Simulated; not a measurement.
Reaction (substitution at a C–N bond): `CN(C)c1ccccc1` + `[NH2][GeH2][Cl]` → `C[NH][GeH2][Cl]` + `CNc1ccccc1`

Isolated molecules relaxed with PBE0-D4/def2-TZVP; ΔE leaves out vibrations. CBS: MP2 limit from def2 TZ/QZ plus the TZ coupled-cluster correction, frozen cores. Functionals use def2-TZVPP. For Ge outer-core shells are correlated without core-valence functions, which leaves a few kJ/mol of doubt a bond. Scalar relativity is left out up to krypton. One conformer a species, not always the lowest.

| level | ΔE (kJ/mol) |
| --- | --- |
| LDA (SPW92) | 15.6 |
| PBE-D4 | 9.0 |
| revPBE-D4 | 10.4 |
| MP2/CBS(def2) | 12.4 |

What does CCSD(T)/CBS give? (Estimate.)

Computed: +9.0 kJ/mol. The listed levels differ from it by 6.6, 0.0, 1.4, 3.4 kJ/mol.

Largest T1 diagnostic among the species: 0.011.

Leaving LDA and LC-ωPBE aside and taking each functional with its dispersion term where it has one, the values, not all of them listed here, spread over 3.9 kJ/mol, from BHLYP-D4 to revPBE-D4. LDA lies +9.4 kJ/mol from PBE without D4. The D4 term adds +4.1 kJ/mol with B3LYP and +2.4 kJ/mol with PBE0; it sums over pairs of atoms, weighted by their polarisabilities, and B3LYP, whose exchange is more repulsive, gets the larger term. In def2-TZVPP, CCSD(T) changes the Hartree–Fock value by +12.6 kJ/mol (the triples alone add +2.3 kJ/mol) and MP2 changes it by +16.0 kJ/mol.

CCSD(T)/CBS has its own doubt, a few kJ/mol and more with outer-core shells, so smaller differences from it don't rank the levels.

B3LYP here is the variant with VWN-RPA as its local correlation; programs differ in this.

Wall times of runs on species here (7 to 20 atoms): revPBE-D4/def2-TZVPP single point (4 runs), 1.6 to 4.7 s each on 2 to 4 threads, plus one NVIDIA H100 GPU for 2 of the runs; PBE0-D4/def2-TZVP vibrational analysis (2 runs), 70 s to 1.8 min each on 2 to 4 threads. They ran on AMD EPYC 7R13 or Intel Xeon at 2.8 GHz (where recorded). Some hosts and some GPUs were shared, so the times are rough. The program was a development build.
